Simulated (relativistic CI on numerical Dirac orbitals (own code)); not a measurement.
Hs⁶³⁺: computed level list

These numbers are calculated, not measured: Dirac-Coulomb-Breit CI, separate exchange-only KLI orbitals for each configuration, model QED, unscaled Slater integrals (own radial code, finite nucleus).

Configuration list (outside the closed core [Ar] 3d10): 4s2 4p6 4d9, 4s2 4p6 4d8 4f, 4s2 4p5 4d10, 4s2 4p5 4d9 4f, 4s 4p6 4d10, 4s 4p6 4d9 4f, 4s2 4p6 4d8 5s, 4s2 4p6 4d7 4f 5s, 4s2 4p6 4d8 5p, 4s2 4p6 4d8 5d, 4s2 4p5 4d9 5s, 4s2 4p6 4d7 5s2, 4s2 4p6 4d6 4f 5s2, 4s2 4p5 4d7 4f 5s2, 4s 4p6 4d7 4f 5s2. Double excitations out of closed p, d and f shells are left out; levels of such configurations are missing from the list, as are those of other unlisted configurations, and high levels can miss mixing partners.

The lowest level is 4s2 4p6 4d9 2D_5/2, with 100 % of that term; Hund's rules for 4s2 4p6 4d9 give 2D with J = 5/2, in agreement.

| No. | Configuration | Term | J | E (Ry) | % | Next component (%) | Lifetime (s) |
| --- | --- | --- | --- | --- | --- | --- | --- |
| 1 | 4s2 4p6 4d9 | 2D | 5/2 | 0.0000 | 100 |  |  |
| 2 | 4s2 4p6 4d9 | 2D | 3/2 | 9.2626 | 100 |  | 5.97e-08 |
| 3 | 4d8(1D) 4f | 2F° | 5/2 | 26.1608 | 29 | 26 4D° | 4.53e-10 |
| 4 | 4d8(3F) 4f | 4P° | 3/2 | 26.3652 | 35 | 20 4D° | 4.68e-11 |
| 5 | 4d8(3F) 4f | 4F° | 7/2 | 26.4558 | 37 | 22 2G° | 1.53e-10 |
| 6 | 4d8(3F) 4f | 2I° | 13/2 | 26.6581 | 46 | 31 4I° |  |
| 7 | 4d8(3F) 4f | 4G° | 9/2 | 26.8174 | 32 | 24 2H° | 4.33e-04 |
| 8 | 4d8(1D) 4f | 2F° | 5/2 | 26.8854 | 38 | 20 4F° | 1.06e-09 |
| 9 | 4d8(3F) 4f | 4H° | 11/2 | 26.9880 | 35 | 31 2H° | 2.31e-03 |
| 10 | 4d8(1D) 4f | 2G° | 7/2 | 27.2747 | 34 | 23 4F° | 3.93e-08 |
| 11 | 4d8(1D) 4f | 2D° | 3/2 | 27.3578 | 47 | 25 4D° | 1.72e-09 |
| 12 | 4d8(1D) 4f | 2H° | 9/2 | 27.5864 | 37 | 26 2G° | 3.53e-04 |
| 13 | 4d8(1D) 4f | 2P° | 1/2 | 27.6587 | 50 | 46 4D° | 1.18e-07 |
| 14 | 4d8(1S) 4f | 2F° | 5/2 | 28.5430 | 54 | 23 4G° | 7.78e-09 |
| 15 | 4d8(3F) 4f | 4I° | 15/2 | 29.2593 | 82 | 18 2K° | 3.58e-06 |
| 16 | 4d8(3F) 4f | 2P° | 1/2 | 29.3252 | 46 | 32 2S° | 2.10e-09 |
| 17 | 4d8(3F) 4f | 2G° | 9/2 | 29.3782 | 53 | 32 4F° | 1.23e-06 |
| 18 | 4d8(3F) 4f | 4H° | 13/2 | 29.5623 | 68 | 29 2I° | 3.33e-06 |
| 19 | 4d8(3F) 4f | 2F° | 7/2 | 29.8165 | 50 | 24 4D° | 1.70e-09 |
| 20 | 4d8(1D) 4f | 2H° | 11/2 | 29.8487 | 47 | 46 4G° | 2.49e-06 |
| 21 | 4d8(1D) 4f | 2P° | 3/2 | 30.0607 | 37 | 25 2D° | 7.09e-12 |
| 22 | 4d8(1D) 4f | 2G° | 9/2 | 30.3538 | 46 | 37 4F° | 2.15e-06 |
| 23 | 4d8(1D) 4f | 2D° | 5/2 | 30.6152 | 48 | 26 2F° | 5.03e-10 |
| 24 | 4d8(3F) 4f | 4G° | 11/2 | 30.6442 | 50 | 41 2H° | 2.02e-06 |
| 25 | 4d8(3P) 4f | 2D° | 3/2 | 30.9231 | 38 | 34 2P° | 6.30e-12 |
| 26 | 4d8(1S) 4f | 2F° | 7/2 | 31.5345 | 53 | 21 4D° | 2.10e-10 |
| 27 | 4d8(1G) 4f | 2F° | 5/2 | 31.6704 | 27 | 23 2D° | 6.66e-13 |
| 28 | 4d8(1D) 4f | 2F° | 7/2 | 31.6815 | 27 | 22 4F° | 6.73e-13 |
| 29 | 4s2 4p5 4d10 | 2P° | 3/2 | 33.2947 | 63 | 12 4s2 4p6 4d8 4f 2P° | 1.16e-12 |
| 30 | 4d8(3P) 4f | 4F° | 3/2 | 35.1552 | 74 | 12 2D° | 1.95e-10 |
| 31 | 4d8(3F) 4f | 4D° | 1/2 | 35.5149 | 42 | 34 4P° | 1.29e-10 |
| 32 | 4d8(3F) 4f | 4G° | 5/2 | 35.5696 | 37 | 34 4F° | 6.71e-11 |
| 33 | 4d8(3F) 4f | 4I° | 11/2 | 35.7313 | 61 | 25 2I° | 4.63e-08 |
| 34 | 4d8(3F) 4f | 4H° | 9/2 | 35.8309 | 48 | 29 2G° | 4.66e-08 |
| 35 | 4d8(3F) 4f | 4D° | 3/2 | 35.8352 | 31 | 28 4F° | 6.64e-11 |
| 36 | 4d8(3F) 4f | 4H° | 7/2 | 35.8927 | 36 | 28 4G° | 7.50e-11 |
| 37 | 4d8(1G) 4f | 2K° | 13/2 | 36.0184 | 76 | 15 2I° | 1.84e-07 |
| 38 | 4d8(3P) 4f | 2G° | 9/2 | 36.2377 | 30 | 27 2H° | 8.72e-08 |
| 39 | 4d8(1G) 4f | 2D° | 5/2 | 36.3533 | 31 | 31 2F° | 3.49e-09 |
| 40 | 4d8(3P) 4f | 4D° | 1/2 | 36.5667 | 59 | 23 2P° | 5.85e-08 |
| 41 | 4d8(1G) 4f | 2F° | 7/2 | 36.5772 | 42 | 29 2G° | 3.37e-11 |
| 42 | 4d8(3P) 4f | 4D° | 3/2 | 36.9591 | 50 | 25 2D° | 5.97e-11 |
| 43 | 4d8(3P) 4f | 4G° | 5/2 | 37.0886 | 35 | 27 2D° | 3.80e-11 |
| 44 | 4d8(1G) 4f | 2I° | 11/2 | 37.1132 | 68 | 22 2H° | 1.53e-07 |
| 45 | 4d8(3P) 4f | 4G° | 7/2 | 37.1729 | 48 | 31 2G° | 5.19e-11 |

Energies count from the lowest computed level; ° marks odd parity; lifetimes are radiative, by E1, M1, E2, M2, E3 decay to levels of this space only; some are left blank where a channel outside the calculation adds to the decay or the decay crosses a small, uncertain gap. Percentages are summed over parent terms; the parents shown are those of the largest component, closed shells are left out there.

The mean weight of the leading LS term, summed over parents, in these 45 levels is 48 %, and that of the leading jj configuration (from the same eigenvectors) 97 %, so jj coupling describes them better and the LS labels are nominal.

At this charge energies of transitions that change n are usually good to better than 1 %, and those within a shell (Δn = 0) to a few per cent.

LS names give the leading component of a level, which can be under half, so a name can repeat, a term be missing and a line seem to break the LS rules.

The run behind this took 2.2 s (wall time) on one thread of AMD EPYC 7R43 (Zen 3). The host was shared with other jobs.
